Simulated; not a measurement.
Reactions of CH3F3Si (`C[Si](F)(F)F`).

Gas-phase electronic energies from the program, PBE0-D4/def2-TZVP geometries. CCSD(T)/CBS is the MP2 limit (def2-TZVPP, def2-QZVPP) plus CCSD(T) − MP2 in def2-TZVPP, frozen cores. This one scheme is used for every species. DFT in def2-TZVPP. Each species was taken in one conformer, which may not be the lowest.

```csv
reaction,B2PLYP (kJ/mol),ωB97M-V (kJ/mol),PBE0-D4 (kJ/mol),PBE-D4 (kJ/mol),CCSD(T)/CBS(def2) (kJ/mol)
`C[Si](F)(F)F` + `CC(C)(C)N` → `CC(C)(C)N[Si](F)(F)F` + CH₄,-63,-66,-63,-59,-65
`C[Si](F)(F)F` + CH₃SH → `CS[Si](F)(F)F` + CH₄,-44,-45,-48,-50,-45
`C[Si](F)(F)F` + `O=C=N[Si](F)(F)F` → `F[Si](F)(F)F` + `C[Si](F)(F)N=C=O`,5,6,6,6,4
`C[Si](F)(F)F` + `C=CS` → `C=CS[Si](F)(F)F` + CH₄,-37,-40,-41,-41,-41
`C[Si](F)(F)F` + `CCO[SiH2]Cl` → `CCO[Si](C)(F)F` + `F[SiH2]Cl`,5,3,4,4,5
```

Largest T1 diagnostic: 0.014, for `O=C=N[Si](F)(F)F`.

Wall times of runs on species here: PBE0-D4/def2-TZVP vibrational analysis (11 runs), 1.7 s to 5.1 min each. They ran on 2 to 4 threads of various AMD EPYC, Arm Neoverse and Intel Xeon processors (where recorded). Some shared hosts; development build.
